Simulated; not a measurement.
Problem. These are the eigenvalues of the occupied orbitals of an atom or ion with whole-number occupations (eV). Method: scalar-relativistic Kohn-Sham, r2SCAN, spin-polarised, spherical densities, finite nucleus; meta-GGA in the generalised Kohn-Sham scheme; Fermi nuclear charge, rms radius of each element as measured or else 0.836 A^(1/3) + 0.57 fm; computed with a radial shooting solver on a logarithmic mesh with Libxc functionals.

1s: -100372.5
2s: -19710.84
2p: -16974.93
3s: -6123.129
3p: -5344.015
3d: -4604.365
4s: -2592.528
4p: -2314.611
4d: -2022.578

Which element is it, and in what charge state? The configuration may be excited. Open shells, if any, are filled with parallel spins first.

Solution. Z = 86, radon, charge +40: Rn40+ in [Kr] 4d10. The list shows which subshells hold electrons but not how many an open one holds; the 1s level, -3688.6 hartree, gives Z - s = 85.9 by -(Z - s)^2/2, which with screening and relativity narrows Z to a few neighbours, and the depths of the outer levels then fix element, charge and occupations together.

The calculation behind this took 0.16 s (wall time) on one thread (processor not recorded).
